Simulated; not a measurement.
Reactions of `FC(F)[SiH2][SiH3]`.

Isolated molecules relaxed with PBE0-D4/def2-TZVP; ΔE leaves out vibrations. CBS: MP2 limit from def2 TZ/QZ plus the TZ coupled-cluster correction, frozen cores. This one scheme is used for every species. Functionals use def2-TZVPP. B3LYP here is the variant with VWN-RPA as its local correlation; programs differ in this. def2 core potentials past Kr. For Br, In outer-core shells are correlated without core-valence functions, which leaves a few kJ/mol of doubt a bond. Scalar relativity is left out up to krypton. Each species was taken in one conformer, which may not be the lowest.

| reaction | CCSD/CBS(def2) (kcal/mol) | B3LYP-D4 (kcal/mol) | HF/CBS(def2) (kcal/mol) | PBE-D4 (kcal/mol) | CCSD(T)/CBS(def2) (kcal/mol) |
| --- | --- | --- | --- | --- | --- |
| `FC(F)[SiH2][SiH3]` + HBr → `[SiH3][SiH2]Br` + `FCF` | -30.4 | -28.4 | -33.6 | -27.3 | -29.9 |
| `FC(F)[SiH2][SiH3]` + `NB(N)O` → `NB(N)O[SiH3]` + `FC(F)[SiH3]` | -22.5 | -22.0 | -28.3 | -15.9 | -21.8 |
| `FC(F)[SiH2][SiH3]` + `[CH3][AlH][OH]` → `[CH3][AlH][O][SiH2][SiH3]` + `FCF` | -32.7 | -32.1 | -38.2 | -27.8 | -32.0 |
| `FC(F)[SiH2][SiH3]` + CH₃OH → `CO[SiH3]` + `FC(F)[SiH3]` | -20.4 | -19.8 | -26.0 | -14.2 | -19.7 |
| `FC(F)[SiH2][SiH3]` + `C=[C]([SiH3])[InH2]` → `C=C([SiH3])[SiH2][SiH3]` + `F[CH](F)[InH2]` | 2.1 | 0.1 | 2.6 | -0.3 | 2.0 |
| `FC(F)[SiH2][SiH3]` + `NB(S)Cl` → `NB(S)[SiH2][SiH3]` + `FC(F)Cl` | 27.0 | 25.8 | 29.5 | 22.5 | 26.1 |
| `FC(F)[SiH2][SiH3]` + `OBS` → `OBS[SiH3]` + `FC(F)[SiH3]` | -11.0 | -10.6 | -12.0 | -8.9 | -11.2 |

Largest T1 diagnostic: 0.014, for `F[CH](F)[InH2]`.

Wall-clock times of runs on species here (2 to 15 atoms): PBE-D4/def2-TZVPP single point (19 runs), 0.5 to 4.3 s each on 2 to 4 threads, plus one NVIDIA H100 GPU for one of the runs; PBE0-D4/def2-TZVP vibrational analysis (15 runs), 3.5 s to 2.9 min each on 2 to 4 threads. They ran on various AMD EPYC and Arm Neoverse processors (where recorded). Some hosts and some GPUs were shared, and the program was a development build.
